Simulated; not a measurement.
Ionisation ladder of curium, from Cm I to Cm XII. Each ion is in the ground configuration listed by NIST, and IE = E(next ion) - E(this ion). Method: scalar-relativistic Kohn-Sham, BLYP, spin-polarised, spherical densities, finite nucleus; open shells are filled with parallel spins first (spin-orbit coupling, left out, can overturn this in heavy ions); Fermi nuclear charge, rms radius 5.8153 fm; computed with a radial shooting solver on a logarithmic mesh with Libxc functionals.

| species | configuration | E (hartree) | IE, Delta-SCF (eV) | -e(HOMO) (eV) | HOMO | <r> HOMO (bohr) | IE, NIST (eV) | kind | error (eV) |
|---|---|---|---|---|---|---|---|---|---|
| Cm I | [Rn] 5f7 6d1 7s2 | -31200.8224 | 5.461 | 2.229 | 6d up | 3.09 | 5.992 | exp. | -0.531 |
| Cm II | [Rn] 5f7 7s2 | -31200.6217 | 12.235 | 10.180 | 7s down | 3.53 | 12.4 | semi-emp. | -0.165 |
| Cm III | [Rn] 5f8 | -31200.1720 | 21.263 | 14.727 | 5f down | 1.31 | 20.1 | semi-emp. | +1.163 |
| Cm IV | [Rn] 5f7 | -31199.3906 | 39.605 | 31.967 | 5f up | 1.19 | 37.7 | semi-emp. | +1.905 |
| Cm V | [Rn] 5f6 | -31197.9352 | 55.628 | 47.366 | 5f up | 1.14 | 51 | theory | +4.628 |
| Cm VI | [Rn] 5f5 | -31195.8909 | 72.777 | 63.977 | 5f up | 1.10 | 69 | theory | +3.677 |
| Cm VII | [Rn] 5f4 | -31193.2164 | 106.54 | 81.643 | 5f up | 1.06 | 97 | theory | +9.5 |
| Cm VIII | [Hg] 5f5 6p4 | -31189.3010 | 110.25 | 95.255 | 5f up | 1.07 | 112 | theory | -1.8 |
| Cm IX | [Hg] 5f5 6p3 | -31185.2495 | 129.72 | 111.63 | 5f up | 1.05 | 128 | theory | +1.7 |
| Cm X | [Hg] 5f5 6p2 | -31180.4825 | 138.32 | 128.24 | 5f up | 1.04 | 144 | theory | -5.7 |
| Cm XI | [Hg] 5f4 6p2 | -31175.3994 | 158.96 | 148.49 | 5f up | 1.01 | 167 | theory | -8.0 |
| Cm XII | [Hg] 5f3 6p2 | -31169.5578 | 180.34 | 169.51 | 5f up | 0.985 | 190 | theory | -9.7 |

Reference values: NIST Atomic Spectra Database (exp. = measured, semi-emp. = semi-empirical, theory = theoretical value adopted there). Errors are taken from the NIST values before rounding. The ionisation energy per charge of the ion left behind rises most, in proportion, at Cm IV ([Rn] 5f7), from 7.088 to 9.901 eV. Against the entries that are not theoretical the mean signed error is +0.2 % and the largest -8.9 %. Open shells are spherical and high-spin; term and fine-structure splittings are not resolved. Spin-orbit splitting is averaged out at the scalar-relativistic level.

Time and hardware: 13 timed runs behind this took 0.36 to 4.5 s of wall time each (median 0.4 s), on one thread (processor not recorded).
